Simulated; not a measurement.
Basis sets compared for fac-Tb(sacac)3 (C₁₅H₂₁O₃S₃Tb). Total charge 0; septet. Geometry PBE-D4/def2-SVP. The program on 2 threads of AMD EPYC 7R13 on a shared host and a share (18 GiB) of an NVIDIA H100 80GB HBM3; times are rough, and most runs start from earlier orbitals.

```xyz
43

C    -0.7544    3.1744   -1.4894
C    -0.9600    4.0184   -2.7286
C    -1.3346    3.6432   -0.2948
C    -1.2768    3.0742    0.9998
C    -1.9320    3.7889    2.1580
C     2.8677   -1.4689   -1.5555
C     3.4902   -2.1847   -2.7346
C     3.7401   -0.7617   -0.7055
C     3.4343   -0.0355    0.4701
C     4.5501    0.6018    1.2640
C    -2.8117   -2.2041   -0.2464
C    -3.9096   -2.8305   -1.0786
C    -2.4205   -2.8952    0.9168
C    -1.4514   -2.5278    1.8804
C    -1.2402   -3.3999    3.0953
O    -0.6896    1.9706    1.2801
O     2.2512    0.1250    0.9350
O    -0.7209   -1.4777    1.8085
S     0.1536    1.7463   -1.7477
S     1.1657   -1.6209   -1.4527
S    -2.1952   -0.7364   -0.8758
Tb    0.0975    0.0761    0.4802
H    -1.3131    5.0407   -2.4887
H    -0.0270    4.0771   -3.3223
H    -1.7173    3.5340   -3.3814
H    -1.8769    4.5988   -0.3647
H    -2.3804    4.7580    1.8731
H    -1.1841    3.9499    2.9617
H    -2.7201    3.1359    2.5883
H     4.5880   -2.2919   -2.6313
H     3.0307   -3.1826   -2.8747
H     3.2836   -1.6109   -3.6633
H     4.8089   -0.8063   -0.9661
H     5.5527    0.3951    0.8475
H     4.5056    0.2445    2.3136
H     4.3895    1.6998    1.2987
H    -4.4710   -3.6060   -0.5209
H    -4.6106   -2.0578   -1.4497
H    -3.4619   -3.3065   -1.9772
H    -2.9649   -3.8284    1.1292
H    -1.9188   -4.2716    3.1277
H    -1.3777   -2.7916    4.0131
H    -0.1887   -3.7556    3.1086
```

In the def2 sets Tb takes a core potential; there is no spin–orbit coupling. Single mean-field runs in def2-SVP, def2-TZVP are fitted with def2-universal-jkfit. With an open 4f shell the SCF may have ended on a state above the lowest.

| level | functions | energy (Eh) | HOMO (eV) | LUMO (eV) | wall time |
| --- | --- | --- | --- | --- | --- |
| PBE-D4/def2-SVP | 488 | -2825.9683 | -4.09 | -3.20 | 13 s |
| PBE0-D4/def2-SVP | 488 | -2825.9782 | -6.17 | -1.99 | 20 s |

(1) Estimate the rows for PBE-D4/def2-TZVP (with forces), PBE0-D4/def2-TZVP.

Results:

(1) 
```
                         level  functions  energy (Eh)  HOMO (eV)  LUMO (eV)  wall time
PBE-D4/def2-TZVP (with forces)        887   -2827.2919      -4.20      -3.28       34 s
             PBE0-D4/def2-TZVP        887   -2827.2773      -6.23      -2.11       28 s
```
